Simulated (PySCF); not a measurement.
**C5H9F2O2: g tensor and hyperfine couplings**

Species: C5H9F2O2 (doublet state).
Geometry (GFN2-xTB, Å), atoms numbered from 1 in this order:
```
atom  x, y, z in Å
C1    -1.2472   -1.3993    1.6805
C2    -0.8585   -0.5832    0.5229
C3     0.6750   -0.3616    0.4639
O4     1.0416    0.0211   -0.8405
C5     2.4332    0.1672   -0.9996
O6    -1.5496    0.6643    0.6086
C7    -1.6627    1.3585   -0.5416
F8    -2.6825    0.8745   -1.3110
F9    -2.0034    2.6204   -0.2397
H10   -0.8626   -2.3928    1.7832
H11   -1.9105   -0.9905    2.4128
H12   -1.1308   -1.0861   -0.4236
H13    1.1829   -1.2965    0.7411
H14    0.9475    0.4164    1.1911
H15    2.5963    0.4529   -2.0365
H16    2.8285    0.9450   -0.3360
H17    2.9535   -0.7750   -0.7910
H18   -0.7596    1.3710   -1.1763
```

The hyperfine couplings belong to this conformer and change with its torsions.

The species is `[CH2][C@H](COC)OC(F)F` [radical].

Method: UKS B3LYP, pcH-1 on C F H O, non-relativistic, mean-field spin-orbit, GIAO in PySCF. One conformer (not necessarily the lowest) at the GFN2-xTB geometry, without solvent, vibrations or thermal averaging. Couplings are sensitive to structure, and on GFN2-xTB geometries they can be far from those on DFT ones. No stability test was run, so a lower SCF solution isn't excluded.

```
g1, g2, g3        : 2.00213, 2.00272, 2.00286
g_iso             : 2.00257
Form of g         : rhombic: the two nearest values differ by 18 % of g3 − g1
⟨S²⟩              : 0.7536 (exact 0.7500)
α and β electrons : 37, 36
Total energy      : -546.03489 Eh
Basis functions   : 315
```

Isotropic coupling and dipolar principal values T1 to T3, in G; ρ(0) is the spin density at the nucleus (MHz turned into gauss with g_iso; 10 G = 1 mT):

| atom | isotope | a_iso | T1 | T2 | T3 | Mulliken spin population | ρ(0) (bohr⁻³) |
| --- | --- | --- | --- | --- | --- | --- | --- |
| C1 | 13C | 31.2 | -29.3 | -29.1 | 58.3 | 1.08 | 0.0778 |
| C2 | 13C | -13.8 | -0.7 | -0.1 | 0.8 | -0.08 | -0.0343 |
| C3 | 13C | 29.0 | -1.6 | -1.5 | 3.1 | 0.04 | 0.0723 |
| O4 | 17O | -1.0 | -0.7 | 0.3 | 0.4 | 0.00 | 0.0047 |
| C5 | 13C | 0.5 | -0.1 | -0.1 | 0.2 | 0.00 | 0.0012 |
| O6 | 17O | 0.7 | -0.5 | 0.2 | 0.3 | 0.00 | -0.0030 |
| C7 | 13C | -0.5 | -0.1 | -0.1 | 0.2 | 0.00 | -0.0012 |
| F8 | 19F | 0.6 | -0.9 | -0.5 | 1.4 | 0.00 | 0.0004 |
| F9 | 19F | -0.1 | -0.3 | -0.2 | 0.5 | 0.00 | 0.0000 |
| H10 | 1H | -22.7 | -14.1 | -0.1 | 14.2 | -0.04 | -0.0142 |
| H11 | 1H | -23.7 | -14.2 | 0.0 | 14.2 | -0.05 | -0.0148 |
| H12 | 1H | 43.6 | -2.0 | -1.3 | 3.3 | 0.05 | 0.0273 |
| H13 | 1H | -0.8 | -1.9 | -0.8 | 2.7 | 0.00 | -0.0005 |
| H14 | 1H | -1.1 | -1.6 | -0.8 | 2.4 | 0.00 | -0.0007 |
| H15 | 1H | 0.7 | -0.2 | -0.2 | 0.4 | 0.00 | 0.0004 |
| H16 | 1H | 0.1 | -0.3 | -0.2 | 0.5 | 0.00 | 0.0000 |
| H17 | 1H | 0.0 | -0.3 | -0.2 | 0.5 | 0.00 | 0.0000 |
| H18 | 1H | 0.0 | -0.5 | -0.4 | 0.9 | 0.00 | 0.0000 |

The largest Mulliken spin populations are on C1 (+1.08) and C2 (-0.08). No atom but C1 exceeds +0.15. The angles at C1 add up to 360.0°, so it is planar; its axial dipolar tensor and the negative couplings of its protons fit spin in a p orbital normal to that plane.

Axes: g3 points within 11° of the C1–H10 bond.

Under fast tumbling the dipolar parts average out, and these isotropic splittings remain: 1 × 1H (H12, I = 1/2, 2 lines) with 4.36 mT, 2 × 1H (H10/H11, I = 1/2, 3 lines) with 2.32 mT, 1 × 1H (H14, I = 1/2, 2 lines) with 0.11 mT, 1 × 1H (H13, I = 1/2, 2 lines) with 0.08 mT and 1 × 19F (F8, I = 1/2, 2 lines) with 0.06 mT.

Means are taken over nuclei equivalent by connectivity, which assumes that they swap fast.

The 13C coupling of C1 (87.4 MHz) shows only in satellite lines or after enrichment, since that isotope makes up about 1.07 % of natural carbon.

Examples of negative spin density at the nucleus (bohr⁻³): C2 (-0.0343), H10/H11 (-0.0145) and O6 (-0.0030).

The PySCF run behind this (18 atoms in its input) took 2 min of wall time on one thread of Arm Neoverse V2, with a peak memory of 1.1 GiB. The host was shared with other jobs.
